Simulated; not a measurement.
Coupled-cluster diagnostics for GaCl2(iPr) (C₃H₇Cl₂Ga).

Geometry of the singlet (B3LYP-D4/def2-SVP):

```xyz
13

C    -0.2543   -0.1625    0.3753
C    -0.7503    1.2805    0.2258
C     1.1987   -0.2315    0.8641
Cl   -1.4836   -2.9886   -1.6456
Cl    0.5098   -0.3327   -3.1374
Ga   -0.4254   -1.1255   -1.3495
H    -0.9045   -0.7075    1.0797
H    -1.8111    1.3313   -0.0687
H    -0.1670    1.8346   -0.5276
H    -0.6485    1.8226    1.1831
H     1.3040    0.2975    1.8283
H     1.5418   -1.2672    1.0197
H     1.8905    0.2490    0.1527
```

Correlated methods freeze 22 core orbitals; core or outer-core shells of Ga are correlated, in sets that lack core-valence functions. Another isomer (singlet) lies 0.05 eV lower at PBE0-D4/def2-TZVP; other spin states weren't run for this one.

Estimate the CCSD(T) correlation energy, the shares of MP2 and (T), T1 and the reference's ⟨S²⟩ for: charge 0, singlet, own geometry in def2-SVP; and the rough time on 4 threads of Arm Neoverse V1 on a shared host.


| state | basis | correlation (eV) | MP2 share (%) | (T) share (%) | T1 | ⟨S²⟩ (pure) | wall time |
| --- | --- | --- | --- | --- | --- | --- | --- |
| charge 0, singlet, own geometry | def2-SVP | -26.867 | 91.7 | 2.9 | 0.010 | 0.00 (0.00) | 28 s |
Customary marks for T1 are 0.02 (closed shells), 0.045 (open shells) and about 0.05 (3d metals). T1 stays under 0.02 throughout.
